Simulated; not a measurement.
Reactions of BFH3NO (`NB(O)F`).

Computed with an electronic-structure code on PBE0-D4/def2-TZVP structures; ΔE is electronic, products minus reactants. CCSD(T)/CBS adds triple-zeta CCSD(T) − MP2 to the extrapolated MP2 energy (def2 sets, frozen cores). This one scheme is used for every species. DFT in def2-TZVPP. def2 core potentials past Kr. For Br, Sn, Te outer-core shells are correlated without core-valence functions, which leaves a few kJ/mol of doubt a bond. Scalar relativity is left out up to krypton. Each species was taken in one conformer, which may not be the lowest.

| reaction | revPBE-D4 (eV) | RPA@PBE/def2-TZVPP (eV) | CCSD(T)/CBS(def2) (eV) |
| --- | --- | --- | --- |
| `NB(O)F` + silanol → `OB(F)O[SiH3]` + NH₃ | -0.32 | -0.40 | -0.37 |
| `NB(O)F` + `CC1CO1` → `CB(O)F` + `NC1CO1` | 0.89 | 0.94 | 0.99 |
| `NB(O)F` + HBr → `OB(F)Br` + NH₃ | 0.18 | 0.23 | 0.23 |
| `NB(O)F` + `C=N` → `C=NB(O)F` + NH₃ | 0.31 | 0.40 | 0.39 |
| `NB(O)F` + H₂Te → `NB(F)[TeH]` + H₂O | 0.66 | 0.77 | 0.71 |
| `NB(O)F` + `[OH][SnH2][OH]` → `OB(O)F` + `[NH2][SnH2][OH]` | 0.06 | -0.01 | 0.02 |
| `NB(O)F` + silanol → `O[SiH2]B(O)F` + NH₃ | 1.09 | 1.20 | 1.23 |

Largest T1 diagnostic: 0.014, for `[OH][SnH2][OH]`.

Wall-clock times of runs on species here (2 to 10 atoms): revPBE-D4/def2-TZVPP single point (18 runs), 0.2 to 4.4 s each; PBE0-D4/def2-TZVP vibrational analysis (18 runs), 0.8 s to 4.2 min each. They ran on 2 to 4 threads of various AMD EPYC and Arm Neoverse processors (where recorded). Some hosts were shared, so the times are rough. The program was a development build.
